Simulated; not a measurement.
A nudged elastic band was laid between two geometries of CH4BClO + H2 (10 atoms, charge 0, multiplicity 1).

Computed with RKS PBE0-D4/6-31G* in the program.

```json
{"movable images": "5", "climbing image": "yes", "spring": "5.0 eV/Å²", "optimiser": "quadratic models (default)", "start path": "through a guess of the saddle point", "force threshold": "0.05 eV/Å", "iteration limit": "60", "end points": "relaxed"}
```

First end point:

```xyz
10
Properties=species:S:1:pos:R:3
B 0.008 -0.551 -0.121
O -0.206 0.096 1.045
H -1.076 -0.091 1.423
C 1.346 -0.387 -0.908
H 1.834 -1.360 -1.048
H 1.155 0.007 -1.914
H 2.039 0.284 -0.393
Cl -1.288 -1.614 -0.755
H 0.142 3.307 1.916
H 0.151 2.590 1.714
```

Last end point:

```xyz
10
Properties=species:S:1:pos:R:3
B 0.057 0.682 -0.127
O 0.119 0.456 1.539
H 0.047 -0.504 1.687
C 1.305 -0.106 -0.697
H 1.279 -1.184 -0.480
H 1.324 -0.012 -1.789
H 2.252 0.299 -0.321
Cl -1.597 -0.068 -0.546
H 0.025 1.881 -0.201
H -0.704 0.837 1.894
```

(1) Which bonds break or form, and what moves?

(2) What energy profile does the band end with?

(3) What is the geometry of the highest image?

Answers

(1) Bonds broken: H9–H10. Bonds formed: B1–H9, O2–H10. CH4BClO + H2 becomes CH6BClO.

(2) It converged. The highest image is number 4 of 0 to 6, 1.98 eV above the first end and 1.14 eV above the last; the last end lies 0.84 eV above the first. Neighbouring images differ by up to 1.8 eV, so the band resolves the path poorly. A vibrational analysis at the climbing image gives one clearly imaginary mode, 1413i cm⁻¹: a first-order saddle point. The orbitals stay closed-shell, which can raise the energy where a bond breaks towards radicals; this wasn't checked here.

```csv
image,path coordinate (Å),energy (eV),H9–H10 (Å),B1–H9 (Å),O2–H10 (Å)
0,0.00,0.00,0.74,4.36,2.61
1,1.16,0.00,0.74,3.96,2.66
2,2.33,0.01,0.74,3.38,2.78
3,3.49,0.17,0.74,2.44,2.27
4,4.65,1.98,1.03,1.36,1.27
5,5.67,0.89,2.15,1.21,0.97
6,6.69,0.84,2.45,1.20,0.97
```

(3) 
```xyz
10
Properties=species:S:1:pos:R:3
B 0.026 0.291 0.062
O 0.123 0.140 1.614
H -0.740 -0.153 1.948
C 1.361 -0.061 -0.684
H 1.521 -1.145 -0.647
H 1.331 0.235 -1.738
H 2.228 0.419 -0.217
Cl -1.551 -0.357 -0.565
H -0.126 1.637 0.114
H -0.067 1.274 1.074
```

Time of the run: 3.6 min on 1 thread of Intel(R) Xeon(R) 6975P-C (Granite Rapids), on a shared host, peak memory 0.17 GiB.
